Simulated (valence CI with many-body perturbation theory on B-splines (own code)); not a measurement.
# Energy levels of Bk46+

Computed by valence CI with perturbative core correlation (CI+MBPT): five valence electrons over a frozen Dirac-Fock core [Kr] 4d10, a basis of 7 s, 7 p, 7 d, 7 f, 4 g, 2 h functions for each j, with the one-electron correlation potential Σ1 (screened to all orders), the two-electron term Σ2, the three-electron term Σ3, Breit, model QED; selected single and double excitations, second order for the rest, scaled by the run's own slope (own B-spline code, finite nucleus).

The last digits are not significant, and no measured levels were compared; by estimate large intervals hold to a few tenths of a per cent, small ones and those within an open d or f shell to about a per cent. Among the levels kept, up to 920 cm⁻¹ of a level comes from second order outside the variational space, and about a tenth of that is noise between levels of different J, which matters for small intervals. Only levels of the ground parity were solved; by the run's estimate the other parity begins above the list, which can be wrong where configurations are misplaced.

Levels 181 to 194 of 194, with energies above the lowest level, (4f5/2^5) J=5/2. "Leading %" is the weight of the configuration and term that name the level; weights of strongly mixed levels are sums over their largest components and can fall short. In the jj column 3d3/2^4 stands for four electrons in 3d with j = 3/2.

```
No.  Configuration  Term     J  E (cm⁻¹)  Leading %              Leading jj      g  Second component
181            4f⁵   ²K°  15/2    788090         36          4f7/2^5 (56 %)  1.101      35 % 4f⁵ ⁴I°
182            4f⁵   ²F°   5/2    792550         39    4f5/2 4f7/2^4 (81 %)  0.960      24 % 4f⁵ ⁴F°
183            4f⁵   ²G°   9/2    799250         50    4f5/2 4f7/2^4 (68 %)  1.075      20 % 4f⁵ ²H°
184            4f⁵   ²G°   7/2    805950         36    4f5/2 4f7/2^4 (56 %)  1.051      36 % 4f⁵ ²F°
185            4f⁵   ²F°   7/2    808700         52    4f5/2 4f7/2^4 (55 %)  1.071      34 % 4f⁵ ²G°
186            4f⁵   ²K°  13/2    811060         54    4f5/2 4f7/2^4 (90 %)  0.998      32 % 4f⁵ ²I°
187            4f⁵   ²G°   9/2    812660         37          4f7/2^5 (68 %)  1.047      32 % 4f⁵ ²H°
188            4f⁵   ²H°  11/2    813870         54    4f5/2 4f7/2^4 (52 %)  1.077      18 % 4f⁵ ²I°
189            4f⁵   ²D°   3/2    825350         50          4f7/2^5 (70 %)  1.030      22 % 4f⁵ ²P°
190            4f⁵   ²D°   5/2    831570         55  4f5/2^2 4f7/2^3 (63 %)  1.090      29 % 4f⁵ ²F°
191            4f⁵   ²P°   1/2    854750         89    4f5/2 4f7/2^4 (86 %)  0.590      11 % 4f⁵ ⁴D°
192            4f⁵   ²H°   9/2    863730         45    4f5/2 4f7/2^4 (76 %)  1.011      41 % 4f⁵ ²G°
193            4f⁵   ²F°   7/2    868080         57    4f5/2 4f7/2^4 (52 %)  1.053      30 % 4f⁵ ²G°
194            4f⁵   ²H°  11/2    872220         63          4f7/2^5 (47 %)  1.077      11 % 4f⁵ ²I°
```

Where two levels of one J and parity lie close, their mixing, g and order are uncertain.

The calculation behind this needed 5 min of wall time on one thread of Intel Xeon at 2.3 GHz. The host was shared with other jobs, which can slow a run.
